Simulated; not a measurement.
Ti(SMe)F3 (CH₃F₃STi). Total charge 0; triplet. Geometry PBE0-D4/def2-SVP, that of the neutral singlet; atoms count from 1.

Cartesian coordinates in Å:
```
Ti -0.938 0.484 -1.058
S 0.925 -0.755 -0.817
C 1.008 -0.540 1.000
H 1.183 0.513 1.261
H 1.855 -1.143 1.355
H 0.089 -0.902 1.481
F -2.177 -0.237 -0.077
F -1.342 0.519 -2.737
F -0.604 2.060 -0.409
```

At PBE0-D4/def2-TZVP a singlet of charge 0 lies 3.15 eV below the triplet at the same geometry.

Question: Estimate the Mulliken populations from the PBE0/def2-TZVP orbitals of the program.

Answer: 
```json
{"atom": "Ti1", "charge (e)": "1.26", "spin (α − β)": "0.88", "d electrons": "2.25"}
{"atom": "S2", "charge (e)": "0.00", "spin (α − β)": "0.98", "d electrons": "–"}
{"atom": "C3", "charge (e)": "-0.35", "spin (α − β)": "0.01", "d electrons": "–"}
{"atom": "H4", "charge (e)": "0.20", "spin (α − β)": "0.03", "d electrons": "–"}
{"atom": "H5", "charge (e)": "0.16", "spin (α − β)": "0.01", "d electrons": "–"}
{"atom": "H6", "charge (e)": "0.20", "spin (α − β)": "0.03", "d electrons": "–"}
{"atom": "F7", "charge (e)": "-0.49", "spin (α − β)": "0.01", "d electrons": "–"}
{"atom": "F8", "charge (e)": "-0.49", "spin (α − β)": "0.03", "d electrons": "–"}
{"atom": "F9", "charge (e)": "-0.49", "spin (α − β)": "0.01", "d electrons": "–"}
```
Mulliken values depend strongly on the basis.

Question: Where does the spin sit?

Answer: Summed by element: Ti 0.88, S 0.98, C 0.01, H 0.08, F 0.05, of 2 unpaired in all. Largest on single atoms: S2 0.98, Ti1 0.88, H4 0.03.

Question: And the Mayer bond orders between heavy atoms (over 0.3)?

Answer: Ti1–S2 0.69 (2.25 Å); Ti1–F7 0.87 (1.74 Å); Ti1–F8 0.87 (1.73 Å); Ti1–F9 0.87 (1.74 Å); S2–C3 0.95 (1.83 Å).
